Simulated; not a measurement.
The same hydrogen abstraction along the group Al, Ga, In.

Program: an electronic-structure code. Geometries: PBE0-D4/def2-TZVP. ΔE: electronic, gas phase. CCSD(T)/CBS adds triple-zeta CCSD(T) − MP2 to the extrapolated MP2 energy (def2 sets, frozen cores). This one scheme is used for every species, atoms too. Open shells (•) are unrestricted, without spin–orbit coupling. Spin–orbit coupling would lower the free atoms: a little for F. Elements past krypton have def2 core potentials. For Ga, In outer-core shells are correlated without core-valence functions, so the limit isn't a true one: a few kJ/mol of doubt a bond, and 10 to 20 or more in all where bonds break to atoms. Scalar relativity is left out up to krypton. Each species was taken in one conformer, which may not be the lowest.

**Question.** Order these by ΔE at CCSD(T)/CBS, lowest first. (An estimate is asked.)
A. `C[O][GaH][O]C` + F• → `C[O][Ga][O]C`• + H–F
B. `C[O][AlH][O]C` + F• → `C[O][Al][O]C`• + H–F
C. `C[O][InH][O]C` + F• → `C[O][In][O]C`• + H–F

**Answer.** C (-284.9 kJ/mol), A (-227.5 kJ/mol), B (-213.2 kJ/mol).

Largest T1 diagnostic: 0.022, for `C[O][In][O]C`•.

Wall times of runs on species here: PBE0-D4/def2-TZVP vibrational analysis (7 runs), 1.2 s to 3.9 min each. They ran on 2 to 4 threads of various AMD EPYC and Arm Neoverse processors (where recorded), plus one NVIDIA H100 GPU for 3 of the runs. Some shared hosts and GPUs; development build.
